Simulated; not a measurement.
Species: the thorium ion Th51+. Configuration: [Kr] 4d3.

Calculated with a radial shooting solver on a logarithmic mesh with Libxc functionals: scalar-relativistic Kohn-Sham, LB94 model potential, spin-polarised, spherical densities, finite nucleus; open shells are filled with parallel spins first (spin-orbit coupling, left out, can overturn this in heavy ions); Fermi nuclear charge, rms radius 5.7848 fm.

Energy parts (eV):
part                   energy
kinetic             786992.40
electron-nucleus  -1576589.54
Hartree             131311.07
(The LB94 potential has no energy functional, so no total or exchange-correlation energy is given.)

Orbitals (lengths in bohr, moments of r in powers of bohr):
[
 {"orbital": "1s down", "occ.": "1", "eigenvalue (eV)": "-112914.6", "<r^4>": "2.189e-07", "<r^2>": "0.0002778"},
 {"orbital": "1s up", "occ.": "1", "eigenvalue (eV)": "-112914.4", "<r^4>": "2.189e-07", "<r^2>": "0.0002778"},
 {"orbital": "2s up", "occ.": "1", "eigenvalue (eV)": "-23130.61", "<r^4>": "0.00003016", "<r^2>": "0.004154"},
 {"orbital": "2s down", "occ.": "1", "eigenvalue (eV)": "-23129.27", "<r^4>": "0.00003015", "<r^2>": "0.004153"},
 {"orbital": "2p up", "occ.": "3", "eigenvalue (eV)": "-19809.93", "<r^4>": "0.00002681", "<r^2>": "0.003669"},
 {"orbital": "2p down", "occ.": "3", "eigenvalue (eV)": "-19808.95", "<r^4>": "0.00002679", "<r^2>": "0.003668"},
 {"orbital": "3s up", "occ.": "1", "eigenvalue (eV)": "-7717.808", "<r^4>": "0.001015", "<r^2>": "0.02607"},
 {"orbital": "3s down", "occ.": "1", "eigenvalue (eV)": "-7716.913", "<r^4>": "0.001016", "<r^2>": "0.02608"},
 {"orbital": "3p up", "occ.": "3", "eigenvalue (eV)": "-6784.071", "<r^4>": "0.001166", "<r^2>": "0.02746"},
 {"orbital": "3p down", "occ.": "3", "eigenvalue (eV)": "-6783.305", "<r^4>": "0.001167", "<r^2>": "0.02748"},
 {"orbital": "3d up", "occ.": "5", "eigenvalue (eV)": "-5966.182", "<r^4>": "0.0008729", "<r^2>": "0.02260"},
 {"orbital": "3d down", "occ.": "5", "eigenvalue (eV)": "-5963.728", "<r^4>": "0.0008744", "<r^2>": "0.02263"},
 {"orbital": "4s up", "occ.": "1", "eigenvalue (eV)": "-3575.313", "<r^4>": "0.01522", "<r^2>": "0.1047"},
 {"orbital": "4s down", "occ.": "1", "eigenvalue (eV)": "-3569.206", "<r^4>": "0.01518", "<r^2>": "0.1045"},
 {"orbital": "4p up", "occ.": "3", "eigenvalue (eV)": "-3234.617", "<r^4>": "0.01861", "<r^2>": "0.1151"},
 {"orbital": "4p down", "occ.": "3", "eigenvalue (eV)": "-3227.944", "<r^4>": "0.01858", "<r^2>": "0.1149"},
 {"orbital": "4d up", "occ.": "3", "eigenvalue (eV)": "-2911.929", "<r^4>": "0.01908", "<r^2>": "0.1145"},
 {"orbital": "4d down", "occ.": "0", "eigenvalue (eV)": "-2905.835", "<r^4>": "0.01903", "<r^2>": "0.1143"}
]

The highest occupied level is 4d up at -2911.9 eV. The electron density at the nucleus is 5.737e+06 e/bohr^3 (large components only). Summed over all electrons, <r^2> = 1.717 bohr^2, which gives a Langevin (diamagnetic) susceptibility term of -1.36 x 10^-6 cm^3/mol. The spin density at the nucleus is -69.4 e/bohr^3 (1s 8.3, 2s -90.4, 3s 142.3, 4s -129.7).

Time and hardware: the calculation behind this took 0.18 s of wall time on one thread (processor not recorded).
